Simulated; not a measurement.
Lr V, 99 electrons, occupied as [Rn] 5f13.

Method: scalar-relativistic Kohn-Sham, PBEsol, spin-polarised, spherical densities, finite nucleus; open shells are filled with parallel spins first (spin-orbit coupling, left out, can overturn this in heavy ions); Fermi nuclear charge, rms radius 5.95 fm (estimated from 0.836 A^(1/3) + 0.57 fm); computed with a radial shooting solver on a logarithmic mesh with Libxc functionals.

Energy parts (eV):
part                       energy
total                 -1019889.84
kinetic                1267620.18
electron-nucleus      -2640729.96
Hartree                 368788.09
exchange-correlation    -15568.14

Orbitals (lengths in bohr, moments of r in powers of bohr):
orbital  occ.  eigenvalue (eV)      <r^2>   <1/r>
1s up       1        -153744.9  0.0001870   152.9
1s down     1        -153744.9  0.0001870   152.9
2s up       1        -30119.68   0.002749   36.13
2s down     1        -30119.67   0.002749   36.13
2p up       3        -23871.85   0.002641   27.99
2p down     3        -23871.84   0.002641   27.99
3s up       1        -7901.914    0.01769   13.13
3s down     1        -7901.742    0.01769   13.13
3p up       3        -6210.305    0.02000   10.89
3p down     3        -6210.120    0.02000   10.89
3d up       5        -4992.585    0.01686   9.951
3d down     5        -4992.436    0.01686   9.951
4s up       1        -2172.140    0.07979   5.761
4s down     1        -2172.025    0.07979   5.761
4p up       3        -1622.310    0.09662   4.887
4p down     3        -1622.211    0.09662   4.887
4d up       5        -1158.300     0.1043   4.401
4d down     5        -1158.188     0.1043   4.401
4f up       7        -698.1411    0.09722   4.060
4f down     7        -697.9720    0.09721   4.060
5s up       1        -542.7065     0.3201   2.687
5s down     1        -542.2152     0.3199   2.688
5p up       3        -364.4106     0.4175   2.262
5p down     3        -363.8050     0.4172   2.263
5d up       5        -202.8927     0.5566   1.908
5d down     5        -202.2221     0.5565   1.908
5f up       7         -55.4977      1.077   1.384
5f down     6         -54.8653      1.083   1.382
6s up       1        -113.5712      1.491   1.155
6s down     1        -113.0443      1.494   1.153
6p up       3         -70.8190      2.320  0.8980
6p down     3         -70.4593      2.330  0.8957

The highest occupied level is 5f down at -54.865 eV. Summed over all electrons, <r^2> = 43.17 bohr^2, which gives a Langevin (diamagnetic) susceptibility term of -34.2 x 10^-6 cm^3/mol. For comparison, the ionisation energy in NIST's Atomic Spectra Database is 56 eV (theoretical). In exact Kohn-Sham theory the highest level is minus the ionisation energy, but local and semilocal functionals leave it too shallow, through self-interaction and a potential that decays too fast; potentials with the right tail come closer. Spin moment in Bohr magnetons: 1. The electron density at the nucleus is 1.779e+07 e/bohr^3 (large components only). The spin density at the nucleus is -4.27 e/bohr^3 (1s 0.01, 2s -1.28, 3s -7.20, 4s 6.11, 5s -20.62, 6s 18.71). The density falls to 0.001 e/bohr^3 at r = 3.07 bohr.

Run time: the run behind this took 0.44 s of wall time on one thread (processor not recorded).
